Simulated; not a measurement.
Computed with an electronic-structure code on PBE0-D4/def2-TZVP structures; ΔE is electronic, products minus reactants. CCSD(T)/CBS adds triple-zeta CCSD(T) − MP2 to the extrapolated MP2 energy (def2 sets, frozen cores). Functionals use def2-TZVPP. Elements past krypton have def2 core potentials. For Ga, Sb outer-core shells are correlated without core-valence functions, which leaves a few kJ/mol of doubt a bond. Scalar relativity is left out up to krypton. Each species was taken in one conformer, which may not be the lowest.

Reaction (substitution at a C–O bond): `C[O][Sb]([F])[SiH3]` + `[CH3][Ga]([CH3])[NH2]` → `C[NH][Ga]([CH3])[CH3]` + `[OH][Sb]([F])[SiH3]`

`C[O][Sb]([F])[SiH3]`:

Z-matrix (Å, degrees):
```
C
O 1 1.411
H 1 1.093 2 108.1
H 1 1.098 2 112.7 3 119.3
H 1 1.095 2 111.0 3 -118.9
Sb 2 1.952 1 119.7 3 -157.2
Si 6 2.601 2 88.9 1 -176.4
F 6 1.929 2 97.3 1 -83.7
H 7 1.483 6 108.6 2 48.3
H 7 1.487 6 109.4 2 168.8
H 7 1.488 6 109.1 2 -72.2
```

`[CH3][Ga]([CH3])[NH2]`:

Cartesian coordinates in Å:
```
C 1.254 1.101 -0.925
Ga -0.064 -0.091 -0.082
C -0.557 -0.110 1.822
N -0.907 -1.290 -1.167
H 1.352 0.904 -1.994
H 0.966 2.147 -0.793
H 2.237 0.977 -0.462
H -0.936 0.868 2.131
H -1.322 -0.857 2.034
H 0.317 -0.327 2.442
H -0.740 -1.374 -2.155
H -1.600 -1.948 -0.852
```

`C[NH][Ga]([CH3])[CH3]`:

Cartesian coordinates in Å:
```
C -1.874 -1.013 0.989
N -0.464 -0.720 1.048
Ga 0.536 0.218 -0.159
C 2.449 0.421 0.250
C -0.427 0.913 -1.729
H -2.082 -2.091 0.962
H -2.430 -0.593 1.837
H -2.305 -0.582 0.081
H -0.019 -1.097 1.870
H 2.719 1.479 0.311
H 3.060 -0.022 -0.540
H 2.713 -0.055 1.196
H -1.226 1.592 -1.422
H 0.239 1.454 -2.403
H -0.890 0.097 -2.290
```

`[OH][Sb]([F])[SiH3]`:

Z-matrix (Å, degrees):
```
Si
Sb 1 2.614
H 1 1.488 2 110.3
H 1 1.486 2 110.8 3 -121.1
H 1 1.489 2 107.4 3 118.8
F 2 1.928 1 90.4 3 -178.8
O 2 1.950 1 95.0 3 -81.7
H 7 0.962 2 113.5 1 -33.2
```

```
 level  ΔE (kcal/mol)
   PBE           -3.9
revPBE           -3.5
```

What does CCSD(T)/CBS give? (Best estimate.)

Computed: -3.2 kcal/mol. The listed levels differ from it by -0.7, -0.3 kcal/mol.

Largest T1 diagnostic among the species: 0.015.

In def2-TZVPP, CCSD(T) changes the Hartree–Fock value by −1.8 kcal/mol (the triples alone add −0.1 kcal/mol) and MP2 changes it by −2.0 kcal/mol. Leaving LDA and LC-ωPBE aside and taking each functional with its dispersion term where it has one, the values, not all of them listed here, spread over 1.6 kcal/mol, from revPBE-D4 to BHLYP-D4. LDA lies −0.8 kcal/mol from PBE without D4.

CCSD(T)/CBS has its own doubt, a few kJ/mol and more with outer-core shells, so smaller differences from it don't rank the levels.

Wall-clock times of runs on species here (8 to 15 atoms): revPBE-D4/def2-TZVPP single point (4 runs), 1.6 to 3.2 s each on 2 to 4 threads, plus one NVIDIA H100 GPU for one of the runs; PBE-D4/def2-TZVPP single point (4 runs), 2.1 to 3.3 s each on 2 to 4 threads, plus one NVIDIA H100 GPU for one of the runs; PBE0-D4/def2-TZVP relaxation (4 runs), 37 to 69 s each on 2 to 4 threads, plus one NVIDIA H100 GPU for one of the runs; CCSD(T)/def2-TZVPP single point (4 runs), 6.5 s to 3.8 min each on 2 to 4 threads, plus one NVIDIA H100 GPU for one of the runs. They ran on various AMD EPYC and Intel Xeon processors (where recorded). Some hosts and some GPUs were shared with other jobs. The program was a development build.
